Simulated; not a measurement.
Results of a calculation; reference values are marked as such.
Polarisability of neutral fermium, [Rn] 5f12 7s2, at imaginary frequency. Code: a radial shooting solver on a logarithmic mesh with Libxc functionals. Model: scalar-relativistic Kohn-Sham, LDA (Slater exchange, Perdew-Wang correlation), spin-polarised, spherical densities, finite nucleus; open shells are filled with parallel spins first (spin-orbit coupling, left out, can overturn this in heavy ions); Fermi nuclear charge, rms radius 5.89 fm (estimated from 0.836 A^(1/3) + 0.57 fm). Response by self-consistent Sternheimer equations with the Hartree and adiabatic LDA kernel, the relativistic mass of each level held fixed and spin-orbit coupling left out.

w (hartree)  alpha1(iw) (bohr^3)
0.00266                    109.2
0.0143                     108.3
0.0360                     103.2
0.0697                     89.94
0.118                      68.77
0.186                      46.66
0.280                      29.66
0.413                      18.67
0.605                      12.00
0.892                      7.829
1.35                       4.989
2.12                       2.932
3.59                       1.478
6.94                      0.5628
17.5                      0.1243

Static values: alpha1 = 109.3 bohr^3 (16.19 angstrom^3; uncoupled 194.2). C6 = 1503, triple-dipole C9 = 115200 atomic units. One-pole (London) frequency 4 C6 / (3 alpha1^2) = 0.168 hartree, against 0.154 for minus the highest occupied eigenvalue. Recommended static value: 113 bohr^3 (Schwerdtfeger and Nagle, 2023 table).

Run time: the calculation behind this took 2.6 s on one thread (processor not recorded).
